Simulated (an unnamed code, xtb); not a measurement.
Bond length: GFN2-xTB against B3LYP (VWN5) for 7 species with O–H bonds (Å; each level at its own relaxed geometries; xtb for GFN2-xTB; the unnamed code for the rest; where no basis is named, def2-TZVP; DFT functionals carry a dispersion term only where D3 is named).

| species | quantity | GFN2-xTB |
|---|---|---|
| Cl2H4O2Si2 (SMILES O[Si@H](Cl)[Si@H](O)Cl), singlet | mean O–H bond | 0.954 |
| Ge(OH)4 (SMILES [OH][Ge]([OH])([OH])[OH]), singlet | mean O–H bond | 0.955 |
| Si(OH)4 (SMILES O[Si](O)(O)O), singlet | mean O–H bond | 0.952 |
| GaF(OH)2, singlet | mean O–H bond | 0.960 |
| SiCl3(OH), singlet | mean O–H bond | 0.956 |
| H6O3Si2 (SMILES O[Si](O)(O)[SiH3]), singlet | mean O–H bond | 0.953 |
| [GeH5O4]+ (SMILES [OH][Ge]([OH])([OH])[OH2+]), singlet | mean O–H bond | 0.964 |

### Question
Predict the sign and size of the difference between GFN2-xTB and B3LYP (VWN5) for these rows.

### Answer
Over these rows GFN2-xTB lies above B3LYP (VWN5) in 0 and below it in 7. Mean signed difference -0.007 Å (median -0.008), mean absolute 0.007 Å. Range: -0.009 (Cl2H4O2Si2 (SMILES O[Si@H](Cl)[Si@H](O)Cl), singlet) to -0.003 (GaF(OH)2, singlet); nearest: GaF(OH)2, singlet.

```tsv
species	quantity	GFN2-xTB	PBE	B3LYP (VWN5)	GFN2-xTB − B3LYP (VWN5)
Cl2H4O2Si2 (SMILES O[Si@H](Cl)[Si@H](O)Cl), singlet	mean O–H bond	0.954	0.973	0.963	-0.009
Ge(OH)4 (SMILES [OH][Ge]([OH])([OH])[OH]), singlet	mean O–H bond	0.955	0.973	0.964	-0.009
Si(OH)4 (SMILES O[Si](O)(O)O), singlet	mean O–H bond	0.952	0.970	0.961	-0.008
GaF(OH)2, singlet	mean O–H bond	0.960	0.973	0.964	-0.003
SiCl3(OH), singlet	mean O–H bond	0.956	0.971	0.962	-0.007
H6O3Si2 (SMILES O[Si](O)(O)[SiH3]), singlet	mean O–H bond	0.953	0.971	0.962	-0.009
[GeH5O4]+ (SMILES [OH][Ge]([OH])([OH])[OH2+]), singlet	mean O–H bond	0.964	0.979	0.970	-0.005
```

B3LYP (VWN5) is itself an approximate functional, so these are differences between two approximations. How the rows were picked: each rests on the lowest structure that B3LYP (VWN5) found for a species, here main-group singlets alone whose bonds of this kind lie within 0.06 Å of each other, and only if it has the bonds drawn (isomer and cluster sets apart). 16 such values of this class stand on points that pass the checks (modes over 15 cm⁻¹, clear bonding, no singlet with degenerate open orbitals and, where defined, T1 under 0.022 for singlets or 0.03 for open shells and <S²> within 0.1 of the pure value); species with a large T1 in CCSD(T) are not taken. For 7 of them GFN2-xTB reaches like points (same bonds, angles within 12°, torsions within 30°, angle sums at three-coordinate atoms within 8°) that pass too; the other 9 are left out, so the spread may be understated. All of them are shown. Differences are taken before rounding.
